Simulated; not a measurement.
Species: Ds I. Configuration: [Rn] 5f14 6d9 7s1 (a chosen configuration; the ground configuration is not known). Calculated with a radial shooting solver on a logarithmic mesh with Libxc functionals: Dirac Kohn-Sham, BLYP, spin-unpolarised, spherical densities, point nucleus; open shells fill j = l - 1/2 first.

Normalised radial functions P(r) = r R(r) (large component), r in bohr:

```
   r/bohr * 6p1/2, o 6d3/2 (the largest magnitude, 1.1, reaches the edge; | marks zero, & curves that meet)
 0.001675                             o*
 0.002325                             o *
 0.003227                             o *
 0.004444                             o  *
 0.006169                             o   *
 0.008496                             o    *
  0.01179                             o     *
  0.01637                             |o    *
  0.02255                             |o   *
   0.0313                             | &
   0.0431                           * |   o
  0.05983                      *      |    o
  0.08306                      *      |   o
   0.1144                             *o
   0.1588                        o    |         *
   0.2187                       o     |       *
   0.3035                    *        o
   0.4214             *               |        o
   0.5803                             |  *    o
   0.8056                        o    |                        *
    1.109            o                |                          *
     1.54         o                   |             *
    2.138              o              |   *
    2.944                    o        |*
    4.087                         o   *
    5.628                            o*
    7.813                             &
    10.85                             &
```

6p1/2: eigenvalue -81.744 eV, 4 radial nodes at r = 0.0370, 0.113, 0.260, 0.561 bohr, <r> = 1.05 bohr, 90 % of the charge inside 1.50 bohr. 6d3/2: eigenvalue -7.063 eV, 3 radial nodes at r = 0.118, 0.304, 0.721 bohr, <r> = 1.85 bohr, 90 % of the charge inside 2.86 bohr.

Time and hardware: the calculation behind this took 0.34 s of wall time on one thread (processor not recorded).
